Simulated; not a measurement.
Ac2+, 87 electrons, occupied as [Rn] 7s0.5 7p0.5 (fractional occupations, a model configuration). Method: scalar-relativistic Kohn-Sham, TASK exchange with Perdew-Wang LDA correlation, spin-polarised, spherical densities, finite nucleus; open shells are filled with parallel spins first (spin-orbit coupling, left out, can overturn this in heavy ions); meta-GGA in the generalised Kohn-Sham scheme; Fermi nuclear charge, rms radius 5.6697 fm; computed with a radial shooting solver on a logarithmic mesh with Libxc functionals.

Local quantities along the radius. ELF = 1/(1 + alpha^2) is the electron localisation function; alpha = (tau - tau_W)/tau_unif compares the Pauli kinetic energy density with that of the uniform gas (summed over spins). tau is taken from the large components.

r (bohr)	ELF	alpha
0.0009139	1.000	0.02079
0.001269	0.999	0.02382
0.001747	0.999	0.02848
0.002406	0.999	0.03610
0.003313	0.998	0.04940
0.0046	0.994	0.07552
0.006334	0.983	0.1298
0.008723	0.937	0.2583
0.01201	0.750	0.5770
0.01668	0.414	1.189
0.02297	0.358	1.340
0.03163	0.605	0.8083
0.04355	0.743	0.5880
0.06046	0.538	0.9274
0.08326	0.360	1.333
0.1147	0.649	0.7357
0.1579	0.616	0.7894
0.2192	0.304	1.512
0.3019	0.674	0.6950
0.4157	0.603	0.8117
0.5725	0.323	1.446
0.7947	0.654	0.7274
1.094	0.441	1.126
1.507	0.478	1.046
2.076	0.731	0.6059
2.881	0.235	1.806
3.968	0.251	1.730
5.464	0.555	0.8946
7.525	0.082	3.340
10.45	0.001	35.64

On this mesh the ELF has minima near r = 0.020, 0.083, 0.22, 0.57, 1.3, 3.4 bohr, which separate the shells, and maxima near 0.044 (0.74), 0.13 (0.71), 0.35 (0.71), 0.79 (0.65), 2.1 (0.73), 5.5 (0.56).

Self-consistent cycle (total energy in hartree, residual of the potential): 1: -25674.37926, 2e+01; 2: -25687.02526, 1e+01; 3: -25691.10144, 2e+00; 4: -25691.57422, 2e-01; 5: -25691.58418, 4e-02; 6: -25691.59914, 1e-02; 7: -25691.59929, 2e-03; 8: -25691.59930, 1e-03; 9: -25691.59930, 1e-03; 10: -25691.59929, 3e-04; 11: -25691.59931, 2e-04; 12: -25691.59932, 8e-05; 13: -25691.59932, 6e-05; 14: -25691.59932, 3e-05; 15: -25691.59932, 8e-06.

Time and hardware: the calculation behind this needed 0.41 s on one thread of Intel Xeon Platinum 8488C. The host was shared, so the time is rough.
